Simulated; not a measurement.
A set of 12 reactions (group exchange), with CCSD(T)/CBS values in kJ/mol:

| reaction | ΔE |
| --- | --- |
| `C[Te][SiH](N)F` + `[AlH2][SiH3]` → `C[Te][AlH][SiH3]` + `N[SiH2]F` | -79.9 |
| `BrC[SiH]1C=N1` + `C[SiH3]` → `C[SiH2][SiH]1C=N1` + `CBr` | -9.4 |
| `CB(O)Br` + `BCBr` → `BB(O)Br` + `CCBr` | 81.1 |
| `C[NH][Al]([CH3])[Cl]` + `C#C` → `C#[C][Al]([CH3])[NH]C` + HCl | 104.7 |
| `BN(B)CC` + `F[SiH2]Cl` → `B[SiH](F)Cl` + `BNCC` | 124.7 |
| `S[SiH2]S` + `C=NC[SiH3]` → `[SiH3][SiH2]S` + `C=NCS` | 98.2 |
| `[OH][In]([Cl])[Br]` + `CC` → `C[CH2][In]([OH])[Cl]` + HBr | 141.6 |
| `N=C([SiH3])[SeH]` + `COC=N` → `N=COC[SeH]` + `N=C[SiH3]` | 48.8 |
| `O[SiH](F)I` + CH₄ → `C[SiH](O)I` + H–F | 143.1 |
| `[NH2][GeH2][O][GeH2][NH2]` + `C#CC` → `CC#[C][GeH2][NH2]` + `[NH2][GeH2][OH]` | 38.9 |
| `O[SiH2]C(F)F` + `FC#[C][GeH3]` → `O[SiH2]C#[C][GeH3]` + `FC(F)F` | -185.6 |
| `C=[N][AlH][SiH3]` + `C[CH2][AlH][OH]` → `C[CH2][AlH][AlH][SiH3]` + `C=NO` | 392.7 |

Program: an electronic-structure code. Geometries: PBE0-D4/def2-TZVP. ΔE: electronic, gas phase. CCSD(T)/CBS adds triple-zeta CCSD(T) − MP2 to the extrapolated MP2 energy (def2 sets, frozen cores). This one scheme is used for every species. DFT in def2-TZVPP. B3LYP here is the variant with VWN-RPA as its local correlation; programs differ in this. def2 core potentials past Kr. For Br, Ge, I, In, Se, Te outer-core shells are correlated without core-valence functions, which leaves a few kJ/mol of doubt a bond. Scalar relativity is left out up to krypton. One conformer a species, not always the lowest. Close contacts that the SMILES don't draw, and that count in the energies: Br···B 2.32 Å in `BCBr`.

Task: Give the mean, mean absolute and largest difference (level minus CCSD(T)/CBS, kJ/mol) for: r2SCAN-D4, PBE0-D4, ωB97X-V, ωB97M-V, B2PLYP, r2SCAN, PBE0, B3LYP, HF/def2-TZVPP, CCSD/def2-TZVPP, CCSD(T)/def2-TZVPP, HF/def2-QZVPP, HF/CBS(def2), CCSD/CBS(def2). (Best estimate.)

Result: Computed: 
```csv
level,mean,mean absolute,largest
r2SCAN-D4,1.0,4.7,10.9
PBE0-D4,-3.4,7.5,-29.4
ωB97X-V,0.4,5.2,-14.0
ωB97M-V,3.6,3.6,9.0
B2PLYP,2.1,3.1,11.1
r2SCAN,1.0,5.0,10.5
PBE0,-3.8,7.7,-29.4
B3LYP,0.6,5.7,14.3
HF/def2-TZVPP,4.9,12.1,37.5
CCSD/def2-TZVPP,-0.9,2.0,-4.4
CCSD(T)/def2-TZVPP,-1.7,2.2,-5.9
HF/def2-QZVPP,5.5,12.5,37.0
HF/CBS(def2),5.6,12.6,36.9
CCSD/CBS(def2),0.8,2.1,4.6
```

The largest T1 diagnostic in the set is 0.016, for `C[SiH2][SiH]1C=N1` (customary mark 0.02).

CCSD(T)/CBS is a level of theory with its own doubt, and the functionals carry their triple-zeta basis error, so these figures describe this set and don't rank the functionals.

Wall-clock times of runs on species here (2 to 15 atoms): PBE0-D4/def2-TZVPP single point (48 runs), 0.15 to 9.5 s each on 2 to 4 threads, plus one NVIDIA H100 GPU for one of the runs; wB97X-V/def2-TZVPP single point (48 runs), 0.4 to 14 s each on 2 to 4 threads, plus one NVIDIA H100 GPU for one of the runs; MP2/def2-QZVPP single point (36 runs), 4.6 to 40 s each on 2 to 4 threads, plus one NVIDIA H100 GPU for 2 of the runs; PBE0-D4/def2-TZVP vibrational analysis (36 runs), 1.2 s to 3.3 min each on 2 to 4 threads. They ran on various AMD EPYC, Arm Neoverse and Intel Xeon processors (where recorded). Some hosts and some GPUs were shared, so the times are rough. The program was a development build.
